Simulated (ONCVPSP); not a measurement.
PBE ONCV dataset for Ir (Z = 77), scalar-relativistic all-electron reference.

ONCVPSP 4.0.1 was run on this input:

```
# ATOM AND REFERENCE CONFIGURATION
# atsym  z   nc   nv     iexc    psfile
  Ir 77.00   10    5        4      upf
#
#   n    l    f
    1    0    2.00
    2    0    2.00
    2    1    6.00
    3    0    2.00
    3    1    6.00
    3    2   10.00
    4    0    2.00
    4    1    6.00
    4    2   10.00
    4    3   14.00
    5    0    2.00
    5    1    6.00
    5    2    7.00
    6    0    1.75
    6    1    0.25
#
# PSEUDOPOTENTIAL AND OPTIMIZATION
# lmax
    2
#
#   l,   rc,      ep,       ncon, nbas, qcut
    0    1.65    0.00    4    7    8.20
    1    2.15    0.00    4    9    6.90
    2    1.45    0.00    3    6    7.20
#
# LOCAL POTENTIAL
# lloc, lpopt,  rc(5),   dvloc0
    4    5    1.25    2.00
#
# VANDERBILT-KLEINMAN-BYLANDER PROJECTORs
# l, nproj, debl
    0    2    3.40
    1    2    2.00
    2    2    1.40
#
# MODEL CORE CHARGE
# icmod, fcfact, rcfact
    0    0.00    0.00
#
# LOG DERIVATIVE ANALYSIS
# epsh1, epsh2, depsh
   -5.00    5.00    0.04
#
# OUTPUT GRID
# rlmax, drl
    6.00    0.01
#
# TEST CONFIGURATIONS
# ncnf
    4
# nvcnf
#   n    l    f
    5
    5    0    2.00
    5    1    6.00
    5    2    7.00
    6    0    2.00
    6    1    0.00
#
    5
    5    0    2.00
    5    1    6.00
    5    2    7.00
    6    0    1.00
    6    1    0.00
#
    5
    5    0    2.00
    5    1    6.00
    5    2    7.00
    6    0    0.00
    6    1    0.00
#
    5
    5    0    2.00
    5    1    6.00
    5    2    6.00
    6    0    2.00
    6    1    0.00
#
```

Command:

```bash
oncvpsp.x < Ir.dat > Ir.out
```

The program printed (shortened: citation, most of the input echo, consistency checks and plot data are left out):

```
ONCVPSP  (Optimized Norm-Conservinng Vanderbilt PSeudopotential)
scalar-relativistic version 4.0.1

#   n    l    f        energy (Ha)
    1    0    2.00    -2.7980670E+03
    2    0    2.00    -4.8948448E+02
    2    1    6.00    -4.2518026E+02
    3    0    2.00    -1.1450156E+02
    3    1    6.00    -9.5702307E+01
    3    2   10.00    -7.5028995E+01
    4    0    2.00    -2.4442081E+01
    4    1    6.00    -1.8277854E+01
    4    2   10.00    -1.0712303E+01
    4    3   14.00    -2.3042289E+00
    5    0    2.00    -3.6198045E+00
    5    1    6.00    -2.0291673E+00
    5    2    7.00    -2.8051541E-01
    6    0    1.75    -2.4595795E-01
    6    1    0.25    -5.4532640E-02

Reference configufation results
  iterations    30
  all-electron total energy (Ha)   -1.78275022D+04

Begin loop to  construct optimized pseudo wave functions
and semi-local pseudopoentials for all angular momenta

Calculating optimized projector #   1

 for l=   0

    Fraction of norm inside rc  0.967808
    Optimizing pswf for qcut=   8.20 a_B^-1,  ecut=  33.61 Ha
    Residual kinetic energy error=  6.84D-07 Ha

    Energy error per electron        Cutoff
         Ha          eV             Ha
         0.01000     0.27211       17.54
         0.00100     0.02721       22.74
         0.00010     0.00272       26.67
         0.00001     0.00027       29.85

Calculating optimized projector #   2

 for l=   0

    Fraction of norm inside rc  0.081393
    Optimizing pswf for qcut=   8.20 a_B^-1,  ecut=  33.61 Ha
    Residual kinetic energy error=  1.57D-06 Ha

    Energy error per electron        Cutoff
         Ha          eV             Ha
         0.01000     0.27211       15.05
         0.00100     0.02721       21.94
         0.00010     0.00272       26.82
         0.00001     0.00027       30.66

Calculating optimized projector #   1

 for l=   1

    Fraction of norm inside rc  0.983049
    Optimizing pswf for qcut=   6.90 a_B^-1,  ecut=  23.84 Ha
    Residual kinetic energy error=  3.51D-08 Ha

    Energy error per electron        Cutoff
         Ha          eV             Ha
         0.01000     0.27211       11.40
         0.00100     0.02721       14.61
         0.00010     0.00272       17.31
         0.00001     0.00027       19.53

Calculating optimized projector #   2

 for l=   1

    Fraction of norm inside rc  0.052801
    Optimizing pswf for qcut=   6.90 a_B^-1,  ecut=  23.84 Ha
    Residual kinetic energy error=  1.79D-08 Ha

    Energy error per electron        Cutoff
         Ha          eV             Ha
         0.01000     0.27211        7.29
         0.00100     0.02721       10.85
         0.00010     0.00272       13.84
         0.00001     0.00027       16.27

   Wellstate for l =  2  n =  6
     eigenvalue =   1.1195
     asymptotic potential =   1.6195
     half-point radius =  3.1973

Calculating optimized projector #   1

 for l=   2

    Fraction of norm inside rc  0.424585
    Optimizing pswf for qcut=   7.19 a_B^-1,  ecut=  25.83 Ha
    Residual kinetic energy error=  6.17D-06 Ha

    Energy error per electron        Cutoff
         Ha          eV             Ha
         0.01000     0.27211       13.90
         0.00100     0.02721       17.96
         0.00010     0.00272       21.36
         0.00001     0.00027       24.36

Calculating optimized projector #   2

 for l=   2

    Fraction of norm inside rc  0.150704
    Optimizing pswf for qcut=   7.19 a_B^-1,  ecut=  25.83 Ha
    Residual kinetic energy error=  5.25D-06 Ha

    Energy error per electron        Cutoff
         Ha          eV             Ha
         0.01000     0.27211       13.82
         0.00100     0.02721       18.01
         0.00010     0.00272       21.43
         0.00001     0.00027       24.27

Construct Vanderbilt / Kleinmman-Bylander projectors

B matrix Hermiticity error, ll=   0
   1   2    5.5152E-04

  Orthonormal projector coefficients  1.1485E+01  1.4210E+00

B matrix Hermiticity error, ll=   1
   1   2    1.5831E-04

  Orthonormal projector coefficients  4.7970E+00  5.8701E-01

B matrix Hermiticity error, ll=   2
   1   2    1.9359E-04

  Orthonormal projector coefficients  3.3274E+00  4.3385E-01

Pseudoatom total energy -105.658060

Diagnostic tests using Vanderbilt-Kleinman-Bylander pseudopotentials
  1 or more projectors used as specified by nproj input data

   l    rcore       rmatch      e in        delta e   norm test  slope test

   0   1.6553017   1.7055602  -3.6198045   0.0000064   1.0002535   1.0002354
   0   1.6553017   1.7055602  -0.2459580   0.0000050   1.0000471   1.0000358

   1   2.1537154   2.2191068  -2.0291673   0.0000023   1.0001918   1.0001814
   1   2.1537154   2.2191068  -0.0545326   0.0000013   1.0000251   1.0000188

   2   1.4511810   1.4952420  -0.2805154   0.0000179   1.0001041   1.0001908
   2   1.4511810   1.4952420   1.1194846   0.0000358   1.0003317   1.0003317

 Testing for bound ghosts
   n   l    E NL Schr. Eq   E Basis Diag.   E Cutoff

   1   0       -3.619798       -3.619796     69.72
   2   0       -0.245953       -0.206984     69.72

   2   1       -2.029165       -2.029164     85.86
   3   1       -0.054531       -0.011073     85.86

   3   2       -0.280498       -0.270146     87.03

 Testing for highly-localized positive-energy ghosts
       l    <radius>/rc     E Basis Diag.   E Cutoff

       0        0.873730        8.929900     69.72  WARNING - GHOST(+)

Test configuration 0

   n   l     f        eae           eps        diff
   1   0  2.0000-2798.06701617
   2   0  2.0000 -489.48448491
   2   1  6.0000 -425.18026073
   3   0  2.0000 -114.50155688
   3   1  6.0000  -95.70230684
   3   2 10.0000  -75.02899496
   4   0  2.0000  -24.44208086
   4   1  6.0000  -18.27785411
   4   2 10.0000  -10.71230317
   4   3 14.0000   -2.30422889
   5   0  2.0000   -3.61980447   -3.61979803    6.44D-06
   5   1  6.0000   -2.02916732   -2.02916500    2.33D-06
   5   2  7.0000   -0.28051541   -0.28049753    1.79D-05
   6   0  1.7500   -0.24595795   -0.24595295    5.00D-06
   6   1  0.2500   -0.05453264   -0.05453135    1.28D-06

    Total energies and differences
      AE_ref= -1.78275022D+04  AE_tst= -1.78275022D+04  dif=  0.00D+00
      PS_ref= -1.05658060D+02  PS_tst= -1.05658060D+02  dif=  2.36D-12
      PSP excitation error= -2.36D-12

Test configuration 1

   n   l     f        eae           eps        diff
   1   0  2.0000-2798.04809588
   2   0  2.0000 -489.46589911
   2   1  6.0000 -425.16167727
   3   0  2.0000 -114.48286607
   3   1  6.0000  -95.68361679
   3   2 10.0000  -75.01033426
   4   0  2.0000  -24.42333224
   4   1  6.0000  -18.25911217
   4   2 10.0000  -10.69358011
   4   3 14.0000   -2.28550074
   5   0  2.0000   -3.60091853   -3.60082394    9.46D-05
   5   1  6.0000   -2.01014307   -2.01012094    2.21D-05
   5   2  7.0000   -0.26266829   -0.26266339    4.90D-06
   6   0  2.0000   -0.23267220   -0.23266284    9.36D-06

    Total energies and differences
      AE_ref= -1.78275022D+04  AE_tst= -1.78275495D+04  dif= -4.74D-02
      PS_ref= -1.05658060D+02  PS_tst= -1.05705439D+02  dif= -4.74D-02
      PSP excitation error=  1.30D-05

Test configuration 2

   n   l     f        eae           eps        diff
   1   0  2.0000-2798.35470907
   2   0  2.0000 -489.77016094
   2   1  6.0000 -425.46599407
   3   0  2.0000 -114.78754322
   3   1  6.0000  -95.98829847
   3   2 10.0000  -75.31483082
   4   0  2.0000  -24.72827796
   4   1  6.0000  -18.56402584
   4   2 10.0000  -10.99838306
   4   3 14.0000   -2.59031417
   5   0  2.0000   -3.90655020   -3.90712842   -5.78D-04
   5   1  6.0000   -2.31690693   -2.31709187   -1.85D-04
   5   2  7.0000   -0.56312981   -0.56304770    8.21D-05
   6   0  1.0000   -0.49856597   -0.49857711   -1.11D-05

    Total energies and differences
      AE_ref= -1.78275022D+04  AE_tst= -1.78271865D+04  dif=  3.16D-01
      PS_ref= -1.05658060D+02  PS_tst= -1.05342227D+02  dif=  3.16D-01
      PSP excitation error= -1.22D-04

Test configuration 3

psatom: WARNING lschvkbb convergence error n,l,iter=   3   1   4
ea(ii),et,emin,emax -5.888009E-02 -6.476809E-02 -6.476809E-02 -6.476809E-02
run_config: WARNING for fully non-local PS atom, stg. 1
 WARNING no output for configuration 4

Test configuration 4

   n   l     f        eae           eps        diff
   1   0  2.0000-2798.47399276
   2   0  2.0000 -489.89460993
   2   1  6.0000 -425.59033501
   3   0  2.0000 -114.91014432
   3   1  6.0000  -96.11088885
   3   2 10.0000  -75.43797151
   4   0  2.0000  -24.84990498
   4   1  6.0000  -18.68569959
   4   2 10.0000  -11.12026206
   4   3 14.0000   -2.71174177
   5   0  2.0000   -4.02234575   -4.02190945    4.36D-04
   5   1  6.0000   -2.42480068   -2.42500394   -2.03D-04
   5   2  6.0000   -0.64381358   -0.64397080   -1.57D-04
   6   0  2.0000   -0.53817849   -0.53809112    8.74D-05

    Total energies and differences
      AE_ref= -1.78275022D+04  AE_tst= -1.78271016D+04  dif=  4.01D-01
      PS_ref= -1.05658060D+02  PS_tst= -1.05257372D+02  dif=  4.01D-01
      PSP excitation error= -6.90D-05
```

The run took about 3.3 s on one core of a shared server CPU.
